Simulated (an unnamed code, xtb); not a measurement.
One start relaxed at several levels (xtb for GFN2-xTB, else the unnamed code in def2-TZVP; correlated levels with the program's default frozen cores; the unnamed code runs restricted): CH6GaN, drawn as C[NH][GaH2].

```xyz
9

N      0.0102    -0.3626    -0.7146
C     -0.0600     1.0496    -0.4494
Ga     0.0073    -1.4746     0.6624
H      0.1878    -0.6011    -1.7022
H      0.1371     1.5823    -1.3986
H     -1.0751     1.2975    -0.0580
H      0.6538     1.3941     0.3091
H      1.3964    -1.6047     1.5925
H     -1.2573    -1.2804     1.7589
```
Charge 0, spin multiplicity 1.

MP2 started from a stationary point reached with PBE-D3(BJ)/def2-TZVP. Bonds are judged by distance (1.2 times the sum of covalent radii, 1.32 for bridging hydrogen, 1.5 where pieces are held stiffly; atoms across a flat four-ring of two O, N, S or halogen bridges, and doubly bridged s-block atoms, are not joined).

```tsv
level	first stationary point	lowering from it (kcal/mol)	final structure	point group	C–N bonds (Å)	Ga–N bonds (Å)	C–H bonds (Å)	lowest mode (cm⁻¹)	rough cost (core-s, shared machine)
GFN2-xTB	minimum	0.0	same bonds	Cs	1.462	1.811	1.094 to 1.095	152	-
PBE	minimum	0.0	same bonds	Cs	1.453	1.831	1.100 to 1.105	154	100
PBE0	minimum	0.0	same bonds	Cs	1.443	1.816	1.092 to 1.097	156	200
MP2	minimum	0.0	same bonds	Cs	1.454	1.813	1.091 to 1.094	158	300 (from a pre-relaxed start)
```

GFN2-xTB: Another start of this set ends 1.60 kcal/mol lower at this level ([CH3][GaH][NH2]; C1).
PBE: Another start of this set ends 16.0 kcal/mol lower at this level ([CH3][GaH][NH2]; Cs).
PBE0: Another start of this set ends 16.4 kcal/mol lower at this level ([CH3][GaH][NH2]; Cs).
MP2: Another start of this set ends 18.4 kcal/mol lower at this level ([CH3][GaH][NH2]; Cs).
